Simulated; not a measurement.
Reactions of C$_{2}$H$_{6}$O$_{2}$Sn (`OC(O)=[CH][SnH3]`).

Computed with an electronic-structure code on PBE0-D4/def2-TZVP structures; ΔE is electronic, products minus reactants. CCSD(T)/CBS adds triple-zeta CCSD(T) − MP2 to the extrapolated MP2 energy (def2 sets, frozen cores). This one scheme is used for every species. DFT in def2-TZVPP. def2 core potentials past Kr. For Se, Sn outer-core shells are correlated without core-valence functions, which leaves a few kJ/mol of doubt a bond. Scalar relativity is left out up to krypton. One conformer a species, not always the lowest.

```json
{"reaction": "`OC(O)=[CH][SnH3]` + `CF` → `[CH3][SnH3]` + `OC(O)=CF`", "ωB97X-V (eV)": "0.18", "PBE0-D4 (eV)": "0.18", "r2SCAN-D4 (eV)": "0.17", "MP2/CBS(def2) (eV)": "0.29", "CCSD(T)/CBS(def2) (eV)": "0.23"}
{"reaction": "`OC(O)=[CH][SnH3]` + H₂ → `C=C(O)O` + `[SnH4]`", "ωB97X-V (eV)": "-0.30", "PBE0-D4 (eV)": "-0.28", "r2SCAN-D4 (eV)": "-0.26", "MP2/CBS(def2) (eV)": "-0.07", "CCSD(T)/CBS(def2) (eV)": "-0.18"}
{"reaction": "`OC(O)=[CH][SnH3]` + `C[SeH]` → `C[Se][SnH3]` + `C=C(O)O`", "ωB97X-V (eV)": "-0.80", "PBE0-D4 (eV)": "-0.84", "r2SCAN-D4 (eV)": "-0.84", "MP2/CBS(def2) (eV)": "-0.84", "CCSD(T)/CBS(def2) (eV)": "-0.82"}
{"reaction": "`OC(O)=[CH][SnH3]` → `C[O][Sn][O]C`", "ωB97X-V (eV)": "-1.84", "PBE0-D4 (eV)": "-1.76", "r2SCAN-D4 (eV)": "-1.85", "MP2/CBS(def2) (eV)": "-2.11", "CCSD(T)/CBS(def2) (eV)": "-1.96"}
{"reaction": "`OC(O)=[CH][SnH3]` + `[CH3][AlH][SiH3]` → `[SiH3][AlH][SnH3]` + `CC=C(O)O`", "ωB97X-V (eV)": "-0.09", "PBE0-D4 (eV)": "-0.19", "r2SCAN-D4 (eV)": "-0.11", "MP2/CBS(def2) (eV)": "-0.02", "CCSD(T)/CBS(def2) (eV)": "-0.09"}
{"reaction": "`OC(O)=[CH][SnH3]` + `CCS` → `CC[S][SnH3]` + `C=C(O)O`", "ωB97X-V (eV)": "-0.61", "PBE0-D4 (eV)": "-0.65", "r2SCAN-D4 (eV)": "-0.65", "MP2/CBS(def2) (eV)": "-0.64", "CCSD(T)/CBS(def2) (eV)": "-0.63"}
{"reaction": "`OC(O)=[CH][SnH3]` + `O=CO` → `O=C[O][SnH3]` + `C=C(O)O`", "ωB97X-V (eV)": "-0.55", "PBE0-D4 (eV)": "-0.46", "r2SCAN-D4 (eV)": "-0.56", "MP2/CBS(def2) (eV)": "-0.49", "CCSD(T)/CBS(def2) (eV)": "-0.52"}
{"reaction": "`OC(O)=[CH][SnH3]` + `N[SiH3]` → `[SiH3][NH][SnH3]` + `C=C(O)O`", "ωB97X-V (eV)": "-0.10", "PBE0-D4 (eV)": "-0.04", "r2SCAN-D4 (eV)": "-0.07", "MP2/CBS(def2) (eV)": "-0.06", "CCSD(T)/CBS(def2) (eV)": "-0.09"}
{"reaction": "`OC(O)=[CH][SnH3]` + HCl → `OC(O)=CCl` + `[SnH4]`", "ωB97X-V (eV)": "0.51", "PBE0-D4 (eV)": "0.51", "r2SCAN-D4 (eV)": "0.52", "MP2/CBS(def2) (eV)": "0.72", "CCSD(T)/CBS(def2) (eV)": "0.67"}
{"reaction": "`OC(O)=[CH][SnH3]` + `C[SiH](F)F` → `C[Si](F)(F)[SnH3]` + `C=C(O)O`", "ωB97X-V (eV)": "-0.18", "PBE0-D4 (eV)": "-0.25", "r2SCAN-D4 (eV)": "-0.21", "MP2/CBS(def2) (eV)": "-0.07", "CCSD(T)/CBS(def2) (eV)": "-0.13"}
```

Largest T1 diagnostic: 0.017, for `C[O][Sn][O]C`.

Wall-clock times of runs on species here (2 to 12 atoms): PBE0-D4/def2-TZVPP single point (23 runs), 0.05 to 5.5 s each on 2 to 4 threads; r2SCAN-D4/def2-TZVPP single point (23 runs), 0.2 to 8 s each on 2 to 4 threads; wB97X-V/def2-TZVPP single point (23 runs), 0.15 to 14 s each on 2 to 4 threads; PBE0-D4/def2-TZVP relaxation (23 runs), 0.15 s to 1.9 min each on 2 to 4 threads, plus one NVIDIA H100 GPU for one of the runs; CCSD(T)/def2-TZVPP single point (23 runs), 0.1 s to 4.3 min each on 2 to 4 threads, plus one NVIDIA H100 GPU for 2 of the runs; PBE0-D4/def2-TZVP vibrational analysis (20 runs), 0.15 s to 3.2 min each on 2 to 4 threads. They ran on various AMD EPYC, Arm Neoverse and Intel Xeon processors (where recorded). Some hosts and some GPUs were shared with other jobs. The program was a development build.
